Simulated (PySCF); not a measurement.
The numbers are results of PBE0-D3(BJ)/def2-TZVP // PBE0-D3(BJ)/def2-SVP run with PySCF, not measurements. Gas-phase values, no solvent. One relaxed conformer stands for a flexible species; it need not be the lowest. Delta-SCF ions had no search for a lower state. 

Reference species: [Ga(H)3(S(CH3)2)] (neutral, multiplicity 1).

```
Item                                      Value
--------------------------------------  -------
vertical ionisation energy (Delta-SCF)  9.61 eV
HOMO–LUMO gap                           7.80 eV
```

Changed species: [Ga(H)3(CO)] (adduct with CO; the reference has adduct with S(CH3)2).

Predict the effect on the vertical ionisation energy (Delta-SCF) and HOMO–LUMO gap.

the vertical ionisation energy (Delta-SCF) increases by 1.05 eV, to 10.66 eV; the HOMO–LUMO gap falls by 1.44 eV, to 6.36 eV.
